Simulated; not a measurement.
Species: Md4+. Configuration: [Rn] 5f11. Method: non-relativistic Kohn-Sham, BLYP, spin-polarised, spherical densities, point nucleus; open shells are filled with parallel spins first (spin-orbit coupling, left out, can overturn this in heavy ions); relativity is left out, which matters for an element this heavy; computed with a radial shooting solver on a logarithmic mesh with Libxc functionals.

Normalised radial functions P(r) = r R(r), r in bohr:

r,5d down,6s down,6p up
0.0004963,0.0000,0.0187,0.0003
0.0006726,0.0000,0.0249,0.0005
0.0009043,0.0000,0.0327,0.0009
0.001226,0.0000,0.0429,0.0016
0.001661,0.0001,0.0555,0.0028
0.002251,0.0002,0.0706,0.0050
0.003027,0.0004,0.0872,0.0086
0.004102,0.0011,0.1045,0.0150
0.005559,0.0025,0.1189,0.0256
0.007474,0.0057,0.1246,0.0418
0.01013,0.0131,0.1136,0.0667
0.01373,0.0288,0.0759,0.1007
0.01861,0.0610,0.0050,0.1406
0.02501,0.1197,-0.0888,0.1734
0.0339,0.2213,-0.1770,0.1761
0.04594,0.3662,-0.1929,0.1142
0.06177,0.5125,-0.0807,-0.0227
0.08372,0.5611,0.1389,-0.1905
0.1135,0.3511,0.2798,-0.2435
0.1538,-0.1659,0.1169,-0.0530
0.2067,-0.6914,-0.2535,0.2564
0.2802,-0.7032,-0.3571,0.3152
0.3797,0.0663,0.1030,-0.0857
0.5105,1.0261,0.5441,-0.4874
0.6919,1.3795,0.2433,-0.2914
0.9377,0.9760,-0.5697,0.4119
1.271,0.4146,-1.0126,0.9173
1.709,0.1084,-0.8112,0.8611
2.316,0.0146,-0.3660,0.4737
3.138,0.0009,-0.0904,0.1521
4.219,0.0000,-0.0112,0.0263
5.718,0.0000,-0.0005,0.0018

5d down: eigenvalue -194.01 eV, 2 radial nodes at r = 0.141, 0.372 bohr, <r> = 0.729 bohr, 90 % of the charge inside 1.05 bohr. 6s down: eigenvalue -81.636 eV, 5 radial nodes at r = 0.0189, 0.0697, 0.170, 0.361, 0.761 bohr, <r> = 1.44 bohr, 90 % of the charge inside 2.03 bohr. 6p up: eigenvalue -64.417 eV, 4 radial nodes at r = 0.0593, 0.162, 0.361, 0.793 bohr, <r> = 1.57 bohr, 90 % of the charge inside 2.25 bohr.

Cost: the calculation behind this took 0.3 s on one thread (processor not recorded).
